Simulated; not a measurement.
Results of a calculation; reference values are marked as such.
Q: Species: Es49+. Configuration: [Kr] 4d10 4f4 (the NIST ground configuration). Code: a radial shooting solver on a logarithmic mesh with Libxc functionals. Model: scalar-relativistic Kohn-Sham, PBE, spin-unpolarised, spherical densities, point nucleus. Some entries of the table are withheld. Estimate them.

| orbital | occ. | eigenvalue (hartree) | r(max) (bohr) | <1/r> (bohr^-1) |
|---|---|---|---|---|
| 1s | 2 | -5205.716 | 0.007034 | (1) |
| 2s | 2 | -1069.081 | 0.04287 | 33.46 |
| 2p | 6 | -877.3071 | 0.03756 | 26.56 |
| 3s | 2 | -336.7471 | (2) | 12.28 |
| 3p | 6 | -284.2368 | 0.1265 | 10.38 |
| 3d | 10 | -244.6997 | 0.1038 | 9.536 |
| 4s | 2 | -142.8800 | (3) | 5.649 |
| 4p | 6 | -124.6249 | 0.2833 | 4.930 |
| 4d | 10 | (4) | 0.2812 | 4.532 |
| 4f | 4 | -94.84124 | 0.2327 | 4.251 |

A: 
(1) 1s <1/r> (bohr^-1): 142.0
(2) 3s r(max) (bohr): 0.1218
(3) 4s r(max) (bohr): 0.2643
(4) 4d eigenvalue (hartree): -109.1069

The calculation behind this took 0.11 s of wall time on one thread (processor not recorded).
